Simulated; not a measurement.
Cartesian coordinates in Å:
```
C -1.578 1.098 -0.970
Si 0.068 0.413 -0.359
Si 0.478 -1.658 -1.381
B 0.120 0.143 1.637
N 1.234 0.488 2.387
H -1.591 1.189 -2.058
H -2.397 0.439 -0.674
H -1.769 2.085 -0.543
H 1.176 1.320 -0.802
H 0.437 -1.559 -2.868
H -0.544 -2.662 -0.969
H 1.815 -2.189 -0.995
H -0.804 -0.356 2.221
H 1.300 0.334 3.380
H 2.057 0.914 1.994
```

Charge 0, multiplicity 1.

Question: List the ωB97M-V/def2-TZVPP orbital energies in eV. (An estimate is asked.)

Answer: Computed: Occupied: -1806.38, -1806.12, -394.95, -280.89, -187.43, -147.51, -147.25, -101.61, -101.61, -101.60, -101.37, -101.36, -101.33, -27.28, -22.15, -18.13, -17.35, -17.10, -15.57, -13.95, -13.75, -12.98, -11.92, -11.80, -11.39, -11.07, -10.13, -9.35. Lowest empty: 1.12, 1.98, 2.22, 2.70, 2.84, 3.02, 3.51, 3.66.

Wall time of a run on this molecule (15 atoms): wB97M-V/def2-TZVPP single point, 16 s. It ran on 4 threads of Arm Neoverse V2. The host was shared with other jobs. The program was a development build.
